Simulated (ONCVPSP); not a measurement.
**Pseudopotential generation for bismuth: ONCV, BLYP, fully relativistic.**

The input file (ONCVPSP 4.0.1):

```
# ATOM AND REFERENCE CONFIGURATION
# atsym  z   nc   nv     iexc    psfile
  Bi 83.00   10    5  -106131      upf
#
#   n    l    f
    1    0    2.00
    2    0    2.00
    2    1    6.00
    3    0    2.00
    3    1    6.00
    3    2   10.00
    4    0    2.00
    4    1    6.00
    4    2   10.00
    4    3   14.00
    5    0    2.00
    5    1    6.00
    5    2   10.00
    6    0    2.00
    6    1    2.75
#
# PSEUDOPOTENTIAL AND OPTIMIZATION
# lmax
    2
#
#   l,   rc,      ep,       ncon, nbas, qcut
    0    1.25    0.00    3    7   11.10
    1    1.25    0.00    5    8   11.30
    2    1.50    0.00    3    8   11.70
#
# LOCAL POTENTIAL
# lloc, lpopt,  rc(5),   dvloc0
    4    4    1.20    2.00
#
# VANDERBILT-KLEINMAN-BYLANDER PROJECTORs
# l, nproj, debl
    0    2    1.80
    1    2    2.80
    2    2    0.50
#
# MODEL CORE CHARGE
# icmod, fcfact, rcfact
    0    0.00    0.00
#
# LOG DERIVATIVE ANALYSIS
# epsh1, epsh2, depsh
   -7.00    5.00    0.04
#
# OUTPUT GRID
# rlmax, drl
    6.00    0.01
#
# TEST CONFIGURATIONS
# ncnf
    4
# nvcnf
#   n    l    f
    5
    5    0    2.00
    5    1    6.00
    5    2   10.00
    6    0    2.00
    6    1    3.00
#
    5
    5    0    2.00
    5    1    6.00
    5    2   10.00
    6    0    2.00
    6    1    2.00
#
    5
    5    0    2.00
    5    1    6.00
    5    2   10.00
    6    0    2.00
    6    1    1.00
#
    5
    5    0    2.00
    5    1    6.00
    5    2    9.00
    6    0    2.00
    6    1    4.00
#
```

Command:

```bash
oncvpspr.x < Bi.dat > Bi.out
```

Resulting log (shortened: citation, most of the input echo, consistency checks and plot data are left out):

```
ONCVPSP  (Optimized Norm-Conservinng Vanderbilt PSeudopotential)
relativistic version 4.0.1

#   n    l    f        energy (Ha)
    1    0    2.00    -3.3270042D+03
    2    0    2.00    -5.9727271D+02
    2    1    6.00    -4.8849810D+02    -5.7378736D+02
    3    0    2.00    -1.4418893D+02
    3    1    6.00    -1.1449804D+02    -1.3359428D+02
    3    2   10.00    -9.3122247D+01    -9.7169736D+01
    4    0    2.00    -3.3128250D+01
    4    1    6.00    -2.3817533D+01    -2.8524897D+01
    4    2   10.00    -1.5462333D+01    -1.6340520D+01
    4    3   14.00    -5.5564823D+00    -5.7582597D+00
    5    0    2.00    -5.8410491D+00
    5    1    6.00    -3.3365075D+00    -4.2450665D+00
    5    2   10.00    -1.0068338D+00    -1.1170937D+00
    6    0    2.00    -5.9116492D-01
    6    1    2.75    -2.0408566D-01    -2.7796136D-01

Reference configufation results
  iterations    22
  all-electron total energy (Ha)   -2.15825200D+04

Begin loop to  construct optimized pseudo wave functions
and semi-local pseudopoentials for all angular momenta

Calculating optimized projector #   1

 for l=   0

    Fraction of norm inside rc  0.931142
    Optimizing pswf for qcut=  11.10 a_B^-1,  ecut=  61.59 Ha
    Residual kinetic energy error=  8.89D-07 Ha
 ERROR pspot:  first pseudo wave function has node,          program will stop
 ERROR pspot: try changing psp parameters for this l
```

The run stopped because the optimised pseudo-wave of the first projector has a node, so the radial equation cannot be inverted for a potential.

The run took about 0.24 s on one core of a shared server CPU.
